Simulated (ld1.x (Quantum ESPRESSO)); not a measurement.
Cm (Z = 96): ultrasoft pseudisation with PBE, scalar-relativistic reference atom.

* Element: Cm (Z = 96)
* Generator: ld1.x (Quantum ESPRESSO) 7.5
* Type: ultrasoft
* Functional: PBE
* Relativity: scalar-relativistic
* Frozen core: [Xe] 4f14 5d10
* Valence charge: 18
* Reference configuration: 5f7 6s2 6p6 6d1 7s0 7p0 (charge +2)
* Partial waves: 6s (bound): rcut 2.00, rcutus 2.25 bohr; 7s (bound, empty): rcut 2.00, rcutus 2.25 bohr; 6p (bound): rcut 2.75, rcutus 3.30 bohr; 7p (bound, empty): rcut 2.75, rcutus 3.30 bohr; 6d (bound): rcut 2.00, rcutus 2.75 bohr; 6d channel at 0.3 Ry: rcut 2.00, rcutus 2.75 bohr; 5f (bound): rcut 0.75, rcutus 0.95 bohr; 5f channel at 3.25 Ry: rcut 0.75, rcutus 0.95 bohr
* Local potential: all-electron potential smoothed inside 1.40 bohr (lloc = -2)
* Core correction: a·sin(br)/r model core inside 1.18 bohr
* Augmentation charge: PSQ, inside the norm-conserving radii

All-electron outer shells of the reference configuration (PBE, scalar-relativistic, ld1.x):

```csv
shell,level (eV),outermost node (bohr),outermost maximum (bohr)
5p,-261.37,0.38,0.65
5d,-134.93,0.40,0.73
6s,-69.97,0.72,1.23
6p,-39.80,0.82,1.49
5f,-20.66,0.40,0.91
7s,-15.89,1.59,3.00
6d,-14.52,0.98,2.11
7p,-10.52,2.00,3.90
```

Problem. Is the overlap operator S = 1 + Σ q|β⟩⟨β| positive definite (Bessel basis up to 400 Ry)?

Solution. No: its lowest eigenvalue is -0.037, in the s channel, so the generalised eigenproblem breaks down once the basis is large enough.

Problem. Tests: 5f7 6s2 6p6 6d1 7s2 7p0; 5f7 6s2 6p6 6d1 7s1 7p0; 5f7 6s2 6p6 6d0 7s0 7p0; 5f8 6s2 6p6 6d0 7s2 7p0; 5f7 6s2 6p6 6d2 7s0 7p0; 5f7 6s2 6p5 6d1 7s2 7p0; 5f7 6s1 6p6 6d1 7s2 7p0. Which has the largest error in its energy relative to the reference configuration, and how large is it?

Solution. 5f7 6s2 6p5 6d1 7s2 7p0, with -170 meV (all-electron minus pseudo) on +10.62 eV.

The ghost test of this file was not conclusive. Its overlap operator is not positive definite in a basis up to 400 Ry (lowest eigenvalue s -0.04), so the file is unfit for use: the generalised eigenproblem breaks down once the basis is large enough, and its test numbers describe a broken file.

Timing: the run behind this took 3.4 s on one thread (processor not recorded).
